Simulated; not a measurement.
A run for the program: U-r2SCAN/cc-pV(T+d)Z on AlH5O2 (SMILES O.[OH][AlH2]), a point of a bond scan (R = 1.317 Å). Files ending in .json are basis or fitting sets from the Basis Set Exchange.

Input:
```yaml
crystal:
  periodic: [false, false, false]
  atoms:
    - {symbol: Al, position_ang: [0.63692755, -0.33807425, -0.21650134]}
    - {symbol: H, position_ang: [1.18157590, -1.61422183, 0.54739200]}
    - {symbol: H, position_ang: [1.63708861, 0.67314437, -0.92459902]}
    - {symbol: O, position_ang: [-0.97879255, -0.43238693, -0.86834801]}
    - {symbol: H, position_ang: [-1.40640006, -1.25386387, -1.10928588]}
    - {symbol: O, position_ang: [-0.12701361, 0.91550239, 1.16270811]}
    - {symbol: H, position_ang: [-1.36407935, 0.89556963, 0.71233072]}
    - {symbol: H, position_ang: [0.19748522, 1.82424557, 1.11703438]}
basis:
  gaussian:
    orbitals: cc-pV_T+d_Z.json
hamiltonian:
  xc: {name: r2SCAN}
magnetization: {spin_polarized: true, initial_magnetization: 0}
```

Output:

```
WARN dft: RAYON_NUM_THREADS=1 ignored (pool sized by the plan → 1); use --threads N
Functional definition: r2SCAN
integrals: 0.07 GiB planned
920 factors; their error is unknown
mean field: 0.73 GiB planned
mean field evaluation 1: about -10762.8097 eV, gradient 5.4e1 eV
mean field evaluation 2: about -10727.8512 eV, gradient 1.0e2 eV
mean field evaluation 4: about -10771.7812 eV, gradient 1.3e1 eV
mean field evaluation 8: about -10772.2997 eV, gradient 6.1e-2 eV
mean field evaluation 16: about -10772.2790 eV, gradient 6.4e-5 eV
mean field -10772.27896020 eV, -395.8739500742 hartree, gradient 6.4e-5 eV, S^2 0.000000; 0 other end points of the search recorded, 0 dependent functions left out
reference -10772.27897692 eV, -395.8739506890 hartree; 17, 17 occupied and 152, 152 virtual orbitals, 920 factors
Total energy: -10772.27897692 eV, -395.8739506890 hartree
```

The calculation finished and met its thresholds.

Cost: about 7 core-seconds (a rough figure).
